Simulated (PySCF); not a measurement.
H$_{2}$N (SMILES [NH2]), doublet, geometry from GFN2-xTB; CCSD/def2-SVP in PySCF.

Starting point, a job that works:

The PySCF input:
```python
from pyscf import gto, scf, cc

mol = gto.Mole()
mol.atom = '''
    N     0.00669643    0.12471327    0.03430287
    H    -0.85214990   -0.39082144   -0.12434158
    H     0.80527491   -0.48217148   -0.11577850
'''
mol.basis = 'def2-svp'
mol.spin = 1
mol.verbose = 4
mol.build()

mf = scf.UHF(mol)
mf.kernel()

mycc = cc.CCSD(mf)
mycc.kernel()
print('E(CCSD) = %.10f' % mycc.e_tot)
mf.analyze()
```

It converges to -55.68036 Eh.

Edit:
```diff
 mol.basis = 'def2-svp'
-mol.spin = 1
+mol.spin = 2
 mol.build()
```

Problem. What does the program do after this edit?

Solution. spin was given the multiplicity 2S+1, but PySCF reads 2S. The program stops before any SCF cycle: `RuntimeError: Electron number 9 and spin 2 are not consistent`.

Edit:
```diff
 mf = scf.UHF(mol)
-mf.kernel()
+mf.kernel
+print('E =', mf.e_tot)
 print('E(CCSD) = %.10f' % mycc.e_tot)
-mf.analyze()
```

Problem. What happens when this is run?

Solution. mf.kernel was named but not called. The script prints E = 0, as no SCF has run by then; the correlated step runs the SCF itself and ends at -55.68036 Eh, so the printed SCF energy alone is wrong.

Edit:
```diff
 mf = scf.UHF(mol)
+mf.max_cycle = 2
 mf.kernel()
```

Problem. What does the program do after this edit?

Solution. The correlated step ran on an unconverged SCF. The run doesn't converge: `SCF not converged.`.

Edit:
```diff
 mycc = cc.CCSD(mf)
+mycc.max_cycle = 3
 mycc.kernel()
```

Problem. What does the program do after this edit?

Solution. mycc.max_cycle is too small. The run doesn't converge: `UCCSD not converged`.
